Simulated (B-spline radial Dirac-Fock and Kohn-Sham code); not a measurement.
## Elastic and transport cross sections of einsteinium for positrons

The computed values come from an atomic code on a B-spline grid: relativistic (Dirac) partial waves in the static field of the Dirac-Fock atom, without polarisation or absorption potentials. Below a few hundred eV the neglected polarisation potential matters, most of all at small angles. σ_tr1 and σ_tr2 weight the cross section with 1 − P₁ and 1 − P₂ of cos θ; "backward" is the share scattered beyond 90°.

```
energy (eV)  σ (a₀²)  σ_tr1 (a₀²)  σ_tr2 (a₀²)  σ/σ_tr1  backward (%)
        135     25.4         4.46         7.49     5.69           5.2
        229     20.7         3.15         5.36     6.57           4.4
       1260     10.3        0.861         1.59     11.9           2.0
       1840     8.68        0.613         1.17     14.2           1.6
       1960     8.44        0.578         1.10     14.6           1.5
       2710     7.28        0.423        0.827     17.2           1.2
       3690     6.31        0.310        0.617     20.4           1.0
       4350        ?            ?            ?        ?             ?
       6100     4.95        0.182        0.373     27.1          0.71
       6290     4.87        0.176        0.361     27.6          0.69
      10100     3.82        0.104        0.218     36.9          0.47
      29300     2.12       0.0273       0.0619     77.5          0.17
      33500     1.96       0.0228       0.0522     85.9          0.15
      60300     1.39       0.0101       0.0239      139         0.079
      72100     1.26      0.00777       0.0187      162         0.063
      79300     1.19      0.00676       0.0164      176         0.056
```

Problem. Fill in the row for 4.35 keV.

Solution. σ = 5.83 a₀², σ_tr1 = 0.261 a₀², σ_tr2 = 0.525 a₀², σ/σ_tr1 = 22.3, backward 0.89 %. The ratio σ/σ_tr1 is roughly the number of elastic collisions that randomise the direction.
